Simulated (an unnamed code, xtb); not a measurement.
**Isomers of C2H10GaNSi in order of energy**

6 gas-phase structures of C2H10GaNSi, from a drawn sample of its isomers (lower ones may exist). Each was relaxed with GFN2-xTB; where two conformers were screened, the lower at r2SCAN-D4/def2-SVP is listed:

A. `N[CH2][GaH][CH2][SiH3]`, a singlet
B. `[CH3][Ga]([NH2])[CH2][SiH3]`, a singlet
C. `[CH3][GaH][C@@H](N)[SiH3]`, a singlet
D. `[CH3][Ga]([SiH3])[CH2]N`, a singlet
E. a singlet given by its coordinates
F. a singlet given by its coordinates

F (Å):

```yaml
atoms:
  - { symbol: C, position_ang: [-2.2934, 2.9992, 1.1250] }
  - { symbol: C, position_ang: [-0.5211, 0.8777, -0.9466] }
  - { symbol: Ga, position_ang: [-0.6971, 1.7297, 0.8983] }
  - { symbol: N, position_ang: [-1.5149, -0.0198, -0.2308] }
  - { symbol: Si, position_ang: [0.8210, 0.8456, 2.5399] }
  - { symbol: H, position_ang: [-2.0497, 4.0019, 0.7531] }
  - { symbol: H, position_ang: [-2.5934, 3.1102, 2.1734] }
  - { symbol: H, position_ang: [-3.1680, 2.6513, 0.5637] }
  - { symbol: H, position_ang: [1.7354, -0.1607, 1.9672] }
  - { symbol: H, position_ang: [0.1253, 0.1714, 3.6533] }
  - { symbol: H, position_ang: [1.6798, 1.8696, 3.1663] }
  - { symbol: H, position_ang: [0.4045, 0.3022, -1.0710] }
  - { symbol: H, position_ang: [-0.8739, 1.1408, -1.9509] }
  - { symbol: H, position_ang: [-2.4500, 0.2875, -0.4950] }
  - { symbol: H, position_ang: [-1.4404, -0.9917, -0.5303] }
```

Close contacts (Å): C1–Ga3 2.05, C2–Ga3 2.04, C2–N4 1.52, Ga3–N4 2.24, Ga3–Si5 2.40, C1–H6 1.10, C1–H7 1.10, C1–H8 1.10, C2–H12 1.10, C2–H13 1.10, N4–H14 1.02, N4–H15 1.02, Si5–H9 1.48, Si5–H10 1.48, Si5–H11 1.48.

E (Å):

```yaml
atoms:
  - { symbol: C, position_ang: [-2.3990, 1.7718, 1.2839] }
  - { symbol: C, position_ang: [-1.3636, 0.8517, -1.9993] }
  - { symbol: Ga, position_ang: [-1.4215, 2.1335, -0.4488] }
  - { symbol: N, position_ang: [-0.0114, 0.6751, -1.3199] }
  - { symbol: Si, position_ang: [-2.4092, -0.7124, -1.8189] }
  - { symbol: H, position_ang: [-3.4440, 1.5045, 1.1027] }
  - { symbol: H, position_ang: [-2.3800, 2.6447, 1.9417] }
  - { symbol: H, position_ang: [-1.9332, 0.9412, 1.8190] }
  - { symbol: H, position_ang: [-0.4248, 3.3428, -0.6120] }
  - { symbol: H, position_ang: [-1.2353, 1.0951, -3.0597] }
  - { symbol: H, position_ang: [0.6759, 1.2282, -1.8315] }
  - { symbol: H, position_ang: [0.3135, -0.2914, -1.3523] }
  - { symbol: H, position_ang: [-2.5713, -1.0600, -0.4011] }
  - { symbol: H, position_ang: [-1.6979, -1.8282, -2.4710] }
  - { symbol: H, position_ang: [-3.7033, -0.4933, -2.4664] }
```

Close contacts (Å): C1–Ga3 2.02, C2–Ga3 2.01, C2–N4 1.52, C2–Si5 1.89, Ga3–N4 2.21, C1–H6 1.09, C1–H7 1.09, C1–H8 1.09, C2–H10 1.10, Ga3–H9 1.58, N4–H11 1.02, N4–H12 1.02, Si5–H13 1.47, Si5–H14 1.48, Si5–H15 1.46.

**Question.** Estimate their order in r2SCAN-D4/def2-SVP energy at these geometries, lowest first.

**Answer.** Calculated order at r2SCAN-D4/def2-SVP: B (0.0), F (27.6), E (32.8), D (33.7), A (37.3), C (40.5) kcal/mol. Less than 1 kcal/mol parts E and D, so the order within that pair means little.

Energies above the lowest of each column, in kcal/mol; the last columns are at PBE0-D3(BJ)/def2-SVP geometries and were run for some of them only (a dash: not run or not comparable):

```json
{"structure": "B", "GFN2-xTB": "0.0", "HF/STO-3G": "0.0", "r2SCAN-D4/def2-SVP": "0.0", "PBE0-D3(BJ)/def2-SVP": "0.0", "CCSD(T)/def2-SVP + ΔMP2/def2-TZVPP": "0.0"}
{"structure": "F", "GFN2-xTB": "16.7", "HF/STO-3G": "27.7", "r2SCAN-D4/def2-SVP": "27.6", "PBE0-D3(BJ)/def2-SVP": "24.0", "CCSD(T)/def2-SVP + ΔMP2/def2-TZVPP": "30.0"}
{"structure": "E", "GFN2-xTB": "21.2", "HF/STO-3G": "33.0", "r2SCAN-D4/def2-SVP": "32.8", "PBE0-D3(BJ)/def2-SVP": "–", "CCSD(T)/def2-SVP + ΔMP2/def2-TZVPP": "–"}
{"structure": "D", "GFN2-xTB": "20.9", "HF/STO-3G": "44.7", "r2SCAN-D4/def2-SVP": "33.7", "PBE0-D3(BJ)/def2-SVP": "–", "CCSD(T)/def2-SVP + ΔMP2/def2-TZVPP": "–"}
{"structure": "A", "GFN2-xTB": "25.3", "HF/STO-3G": "53.5", "r2SCAN-D4/def2-SVP": "37.3", "PBE0-D3(BJ)/def2-SVP": "–", "CCSD(T)/def2-SVP + ΔMP2/def2-TZVPP": "–"}
{"structure": "C", "GFN2-xTB": "22.8", "HF/STO-3G": "56.2", "r2SCAN-D4/def2-SVP": "40.5", "PBE0-D3(BJ)/def2-SVP": "–", "CCSD(T)/def2-SVP + ΔMP2/def2-TZVPP": "–"}
```

Every level run on B puts it lowest or level with the lowest. Some further structures that were screened fall inside this span and aren't listed. Flexible structures stand in one conformer each, not always the lowest. Frequencies (GFN2-xTB) were run for B, F alone. The ΔMP2 step shifts differences by up to 3.1 kcal/mol, which makes them less sure. ΔMP2 is the change of the MP2 energy from the smaller to the larger basis.

Over these structures GFN2-xTB departs from r2SCAN-D4/def2-SVP by 3.6 kcal/mol on average once a common shift is removed. The r2SCAN-D4/def2-SVP energy: about 2.2 s on a shared host (unnamed code).

Hardware for the timed runs behind this: 2 threads of Intel Xeon Platinum 8488C (Sapphire Rapids). The machines were shared, and the unnamed code was a development build.
